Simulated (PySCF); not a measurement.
**[Er(Cp)2]+ at several levels of theory**

Computed with PySCF 2.14.0 (density fitting, no spin-orbit coupling) at the geometry relaxed with PBE:

```xyz
21
[Er(Cp)2]+ (singlet in the valence; each metal's 4f electrons, 11 of them, lie in its core potential, out of spins and levels)
Er    0.0842    0.6600    0.0001
C    -0.0275    0.9853    2.5683
C    -1.1768    0.2128    2.2083
C    -0.7270   -1.0535    1.7252
C     0.7037   -1.0673    1.7880
C     1.1331    0.1901    2.3139
H    -0.0381    1.9864    3.0230
H    -2.2258    0.5215    2.3264
H    -1.3671   -1.8891    1.4114
H     1.3522   -1.9167    1.5329
H     2.1729    0.4783    2.5275
C    -0.0037   -1.2827   -1.6781
C    -1.1679   -0.4899   -1.9254
C    -0.7401    0.7714   -2.4481
C     0.6870    0.7615   -2.5145
C     1.1424   -0.5082   -2.0361
H     0.0056   -2.3206   -1.3201
H    -2.2092   -0.8170   -1.7952
H    -1.3964    1.5863   -2.7873
H     1.3200    1.5657   -2.9171
H     2.1867   -0.8508   -2.0032
```

| level | basis | state | HOMO (eV) | gap (eV) | charge on Er1 (e) | population of f-type functions on Er1 (polarisation alone where 4f lies in the core) | dipole about the centre of mass (D) | largest force component (eV/Å) |
| --- | --- | --- | --- | --- | --- | --- | --- | --- |
| PBE | Er lcecp-1-SVP with ECP57, C def2-SVP, H def2-SVP | singlet | -10.11 | 3.24 | 0.78 | 0.04 | 2.17 | 0.01 |
| wB97X | the same | singlet | -13.28 | 9.17 | 0.98 | 0.04 | 2.52 | 0.41 |
| r2SCAN | the same | singlet | -10.31 | 3.65 | 0.97 | 0.04 | 2.38 | 0.23 |
| M06-L | the same | singlet | -10.28 | 3.80 | 1.14 | 0.03 | 2.51 | 0.32 |
| CAM-B3LYP | the same | singlet | -12.26 | 7.06 | 0.85 | 0.04 | 2.40 | 0.35 |

In the lcecp rows the 4f levels are missing from HOMO and gap, and the state counts the valence alone.

Charges are Mulliken's, which hang on the basis. The relaxation used the grid (50, 194), these runs (75, 302) or, all-electron (x2c bases, spin-free X2C Hamiltonian), (99, 590).

**Question.** What does PBE with Er lcecp-1-TZVP with ECP57, C def2-TZVP, H def2-TZVP give here?

**Answer.** state singlet, HOMO (eV) -10.04, gap (eV) 3.22, charge on Er1 (e) 1.10, population of f-type functions on Er1 (polarisation alone where 4f lies in the core) 0.04, dipole about the centre of mass (D) 2.15, largest force component (eV/Å) 0.34. Time: 65 s on 4 threads of Arm Neoverse V2, on a shared host, from free ions and atoms.

In the first row's basis the gap widens with exact exchange: 3.2 to 3.8 eV for PBE, r2SCAN, M06-L (none); 7.1 to 9.2 eV for CAM-B3LYP, wB97X (rising or full at long range).

No frequency check is given that shows the relaxed geometry to be a minimum, and it was reached by following one of several unstable modes of a saddle point. An lcecp potential fixes the number of 4f electrons, so in runs with it no electron can move into or out of that shell.
